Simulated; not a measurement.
Reactions of C$_{2}$H$_{10}$BNSi (`CB(N)C[SiH3]`).

Calculated with an electronic-structure code (gas phase, PBE0-D4/def2-TZVP geometries, no zero-point term in ΔE). CCSD(T)/CBS is the MP2 limit (def2-TZVPP, def2-QZVPP) plus CCSD(T) − MP2 in def2-TZVPP, frozen cores. This one scheme is used for every species. DFT in def2-TZVPP. Open shells (•) are unrestricted, without spin–orbit coupling. One conformer a species, not always the lowest. Close contacts that the SMILES don't draw, and that count in the energies: S···B 2.10 Å in `BC([SiH3])=S`.

```csv
reaction,ωB97X-V (kJ/mol),ωB97M-V (kJ/mol),CCSD(T)/CBS(def2) (kJ/mol)
`CB(N)C[SiH3]` → `[CH2]B(C)N`• + `[SiH3]`•,373,374,372
`CB(N)C[SiH3]` → `CNB(C)[SiH3]`,97,105,101
`CB(N)C[SiH3]` + NH₃ → `CB(N)N` + `C[SiH3]`,-77,-77,-74
`CB(N)C[SiH3]` + `OCF` → `FCOC[SiH3]` + `CBN`,106,110,115
`CB(N)C[SiH3]` → `BCN[SiH2]C`,185,190,191
`CB(N)C[SiH3]` + CH₄ → `CB(C)C[SiH3]` + NH₃,128,128,126
`CB(N)C[SiH3]` + H₂ → `CB(C)N` + SiH₄,-17,-14,-13
`CB(N)C[SiH3]` + `BC([SiH3])=S` → `BB(C)C[SiH3]` + `NC([SiH3])=S`,151,163,168
`CB(N)C[SiH3]` → `CB(C)N` + `[SiH2]`,253,239,243
`CB(N)C[SiH3]` + `O[SiH3]` → `CB(N)O[SiH3]` + `C[SiH3]`,-112,-111,-109
```

Largest T1 diagnostic: 0.020, for `BC([SiH3])=S`.

Wall times of runs on species here (2 to 16 atoms): PBE0-D4/def2-TZVPP single point (22 runs), 0.05 to 4.3 s each; PBE0-D4/def2-TZVP vibrational analysis (19 runs), 0.15 s to 4.9 min each. They ran on 2 to 4 threads of various AMD EPYC, Arm Neoverse and Intel Xeon processors (where recorded). Some hosts were shared, so the times are rough. The program was a development build.
